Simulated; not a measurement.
Geometry (Å), basis def2-TZVPD:
```xyz
3

Sn     0.13049    -0.08034     0.14751
O      0.91486     0.50158    -1.49451
O     -1.73040     0.00055     0.57256
```

Output of a run of the program:

```
Functional definition: wB97X
integrals: 0.07 GiB planned
817 factors; their error is unknown
integrals: 0.10 GiB planned
227 factors; integrals over basis functions are off by at most 2.1e-5 eV
mean field: 0.79 GiB planned
mean field evaluation 1: about -9924.2763 eV, gradient 2.5e1 eV
mean field evaluation 2: about -9919.6686 eV, gradient 4.6e1 eV
mean field evaluation 4: about -9927.1359 eV, gradient 1.2e0 eV
mean field evaluation 8: about -9927.1482 eV, gradient 1.1e-1 eV
mean field evaluation 16: about -9927.2018 eV, gradient 8.6e-4 eV
mean field evaluation 32: about -9926.3157 eV, gradient 5.9e0 eV
mean field -9927.20181127 eV, -364.8179376650 hartree, gradient 3.1e-5 eV, S^2 0.775833; 2 other end points of the search recorded, 0 dependent functions left out
reference -9927.20178338 eV, -364.8179366403 hartree; 20, 19 occupied and 116, 117 virtual orbitals, 817 factors
Total energy: -9927.20178338 eV, -364.8179366403 hartree
```

### Question
Write an input that produces this run.

### Answer
This is not unique; one that fits is 
Input:
```yaml
crystal:
  periodic: [false, false, false]
  atoms:
    - {symbol: Sn, position_ang: [0.13048614, -0.08034171, 0.14751107]}
    - {symbol: O, position_ang: [0.91486065, 0.50158195, -1.49450894]}
    - {symbol: O, position_ang: [-1.73039902, 0.00055375, 0.57256472]}
basis:
  gaussian:
    orbitals: def2-TZVPD
hamiltonian:
  xc: {name: wB97X}
total_charge: -1
magnetization: {spin_polarized: true, initial_magnetization: 1}
```
